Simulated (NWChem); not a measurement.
System: C4H2O3; SMILES O=C1OC(O1)C#C

NWChem input:

```
start job
memory heap 200 mb stack 900 mb global 1100 mb
geometry units angstroms noautosym nocenter noautoz
  C      0.612699     2.788805     0.000000
  C      0.052273     1.721168     0.000000
  C     -0.675057     0.470095     0.000000
  O     -0.265727    -0.471438    -1.022927
  C      0.092402    -1.320708     0.000000
  O      0.543152    -2.415924     0.000000
  O     -0.265727    -0.471438     1.022927
  H      1.128223     3.723420     0.000000
  H     -1.760275     0.599766     0.000000
end
basis spherical
  C library def2-svp
  O library def2-svp
  H library def2-svp
end
dft
  xc b3lyp
  iterations 150
  mulliken
end
task dft energy
esp
  recalculate
  probe 0.07
  range 0.3
  factor 1.0
  spacing 0.02
end
task esp
```

Output (shortened):

```
             Northwest Computational Chemistry Package (NWChem) 7.3.0
             --------------------------------------------------------

                             Geometry "geometry" -> ""
                             -------------------------

 Output coordinates in angstroms (scale by  1.889725989 to convert to a.u.)

  No.       Tag          Charge          X              Y              Z
 ---- ---------------- ---------- -------------- -------------- --------------
    1 C                    6.0000     0.61269900     2.78880500     0.00000000
    2 C                    6.0000     0.05227300     1.72116800     0.00000000
    3 C                    6.0000    -0.67505700     0.47009500     0.00000000
    4 O                    8.0000    -0.26572700    -0.47143800    -1.02292700
    5 C                    6.0000     0.09240200    -1.32070800     0.00000000
    6 O                    8.0000     0.54315200    -2.41592400     0.00000000
    7 O                    8.0000    -0.26572700    -0.47143800     1.02292700
    8 H                    1.0000     1.12822300     3.72342000     0.00000000
    9 H                    1.0000    -1.76027500     0.59976600     0.00000000

 Effective nuclear repulsion energy (a.u.)     270.1916632881

                                 NWChem DFT Module
                                 -----------------

 Summary of "ao basis" -> "ao basis" (spherical)
 ------------------------------------------------------------------------------
       Tag                 Description            Shells   Functions and Types
 ---------------- ------------------------------  ------  ---------------------
 C                          def2-svp                 6       14   3s2p1d
 O                          def2-svp                 6       14   3s2p1d
 H                          def2-svp                 3        5   2s1p

            General Information
            -------------------
          SCF calculation type: DFT
          Wavefunction type:  closed shell.
          No. of atoms     :     9
          No. of electrons :    50
           Alpha electrons :    25
            Beta electrons :    25
          Charge           :     0
          Spin multiplicity:     1
          Use of symmetry is: off; symmetry adaption is: off
          Maximum number of iterations: 150
          AO basis - number of functions:   108
                     number of shells:    48
          Convergence on energy requested:  1.00D-06
          Convergence on density requested:  1.00D-05
          Convergence on gradient requested:  5.00D-04

              XC Information
              --------------
                         B3LYP Method XC Potential
                     Hartree-Fock (Exact) Exchange  0.200
                        Slater Exchange Functional  0.800 local
                    Becke 1988 Exchange Functional  0.720 non-local
              Lee-Yang-Parr Correlation Functional  0.810
                  VWN I RPA Correlation Functional  0.190 local

             Grid Information
             ----------------
          Grid used for XC integration:  medium
          Radial quadrature: Mura-Knowles
          Angular quadrature: Lebedev.
          Tag              B.-S. Rad. Rad. Pts. Rad. Cut. Ang. Pts.
          ---              ---------- --------- --------- ---------
          C                   0.70       49          12.0       434
          O                   0.60       49          14.0       434
          H                   0.35       45          12.0       434
          Grid pruning is: on
          Number of quadrature shells:   433
          Spatial weights used:  Erf1

      Superposition of Atomic Density Guess
      -------------------------------------

 Sum of atomic energies:        -375.57126175

      Non-variational initial energy
      ------------------------------

 Total energy =    -379.022654
 1-e energy   =   -1048.734477
 2-e energy   =     399.520159
 HOMO         =      -0.349113
 LUMO         =       0.012815

     ---------------------------------------------
      Total Density - Mulliken Population Analysis
     ---------------------------------------------

    Atom       Charge   Shell Charges
 -----------   ------   -------------------------------------------------------
    1 C    6     6.37   1.99  0.99  0.65  1.92  0.80  0.03
    2 C    6     5.84   1.99  0.99  0.23  1.95  0.64  0.03
    3 C    6     5.28   1.99  0.89  0.15  1.54  0.63  0.08
    4 O    8     8.59   1.99  1.11  0.70  2.92  1.85  0.01
    5 C    6     4.82   1.99  0.83  0.13  1.36  0.37  0.15
    6 O    8     8.70   1.99  1.13  0.65  3.07  1.84  0.01
    7 O    8     8.59   1.99  1.11  0.70  2.92  1.85  0.01
    8 H    1     0.88   0.63  0.22  0.03
    9 H    1     0.93   0.70  0.21  0.02

   convergence    iter        energy       DeltaE   RMS-Dens  Diis-err
 ---------------- ----- ----------------- --------- --------- ---------
 d= 0,ls=0.0,diis     1   -378.6845905026 -6.49D+02  2.40D-02  2.04D+00
 d= 0,ls=0.0,diis     2   -378.1828265663  5.02D-01  1.57D-02  7.62D+00
 d= 0,ls=0.0,diis     3   -378.8891443216 -7.06D-01  4.12D-03  3.12D-01
 d= 0,ls=0.0,diis     4   -378.9133958167 -2.43D-02  1.61D-03  7.88D-02
 d= 0,ls=0.0,diis     5   -378.9205522792 -7.16D-03  5.95D-04  7.72D-03
  Resetting Diis
 d= 0,ls=0.0,diis     6   -378.9212497808 -6.98D-04  2.12D-04  1.47D-03
 d= 0,ls=0.0,diis     7   -378.9214295203 -1.80D-04  1.01D-04  4.42D-05
 d= 0,ls=0.0,diis     8   -378.9214188758  1.06D-05  6.36D-05  1.53D-04
 d= 0,ls=0.0,diis     9   -378.9214339305 -1.51D-05  1.08D-05  2.73D-06
 d= 0,ls=0.0,diis    10   -378.9214342189 -2.88D-07  2.68D-06  1.37D-07

         Total DFT energy =     -378.921434218851
      One electron energy =    -1051.305344454914
           Coulomb energy =      450.289088069323
    Exchange-Corr. energy =      -48.096841121401
 Nuclear repulsion energy =      270.191663288141

 Numeric. integr. density =       49.999999924918

                       DFT Final Molecular Orbital Analysis
                       ------------------------------------

 Vector   23  Occ=2.000000D+00  E=-3.362437D-01
              MO Center=  2.6D-02, -1.2D+00, -4.0D-08, r^2= 2.8D+00
   Bfn.  Coefficient  Atom+Function         Bfn.  Coefficient  Atom+Function
  ----- ------------  ---------------      ----- ------------  ---------------
    74      0.408016  6 O  px                46     -0.290451  4 O  px
    88     -0.290451  7 O  px                77      0.288313  6 O  px
    49     -0.204454  4 O  px                91     -0.204454  7 O  px
    22     -0.196055  2 C  py                75      0.171353  6 O  py
   104     -0.170813  9 H  s                 31     -0.148293  3 C  s

 Vector   24  Occ=2.000000D+00  E=-3.253696D-01
              MO Center=  2.6D-01,  2.1D+00,  9.9D-10, r^2= 1.7D+00
   Bfn.  Coefficient  Atom+Function         Bfn.  Coefficient  Atom+Function
  ----- ------------  ---------------      ----- ------------  ---------------
     4      0.376192  1 C  px                18      0.373659  2 C  px
     7      0.210705  1 C  px                 5     -0.203162  1 C  py
    19     -0.192052  2 C  py                21      0.190607  2 C  px
     8     -0.128530  1 C  py               104      0.126951  9 H  s
    22     -0.123901  2 C  py                32     -0.076666  3 C  px

 Vector   25  Occ=2.000000D+00  E=-3.189574D-01
              MO Center=  3.4D-01,  4.1D-01, -7.5D-09, r^2= 5.8D+00
   Bfn.  Coefficient  Atom+Function         Bfn.  Coefficient  Atom+Function
  ----- ------------  ---------------      ----- ------------  ---------------
    76      0.380430  6 O  pz                 6     -0.332739  1 C  pz
    20     -0.318420  2 C  pz                79      0.248550  6 O  pz
     9     -0.196108  1 C  pz                47     -0.174471  4 O  py
    89      0.174471  7 O  py                23     -0.163533  2 C  pz
    50     -0.131654  4 O  py                92      0.131654  7 O  py

[...]

                     NWChem Electrostatic Potential Fit Module
                     -----------------------------------------

 Atom parameters

 Number of atoms is                                    9
 Number of basis functions is                        108

 Grid parameters

 Maximum number of grid points is                  37450
 Number of grid points is                          37449
 Grid range                                     0.300000 nm
 Grid spacing                                   0.020000 nm
 Probe radius                                   0.070000 nm
 Atom radius factor                             1.000000

 Atomic radii

    1    0.100000
    6    0.147000
    8    0.136000
 FASTESP  F
  using M.O. file = ./job.movecs

    Atom              Coordinates                           Charge

                                                  ESP

    1 C     0.061270    0.278881    0.000000   -0.250591
    2 C     0.005227    0.172117    0.000000   -0.171896
    3 C    -0.067506    0.047010    0.000000    0.837498
    4 O    -0.026573   -0.047144   -0.102293   -0.530759
    5 C     0.009240   -0.132071    0.000000    0.912859
    6 O     0.054315   -0.241592    0.000000   -0.492371
    7 O    -0.026573   -0.047144    0.102293   -0.530665
    8 H     0.112822    0.372342    0.000000    0.267715
    9 H    -0.176028    0.059977    0.000000   -0.041791
                                            ------------
                                               -0.000000

 Dipole moment                                  1.685224

 Quadrupole moment Qxx                          5.516431
                   Qyy                          3.788796
                   Qzz                         -9.305227

 RMS deviation kJ/mol                           0.055540

 RRMS %                                        18.483438
```

Level: B3LYP/def2-SVP. Geometry: optimised at B3LYP/6-31G* (spherical d). B3LYP is NWChem's, with the RPA form of VWN correlation.
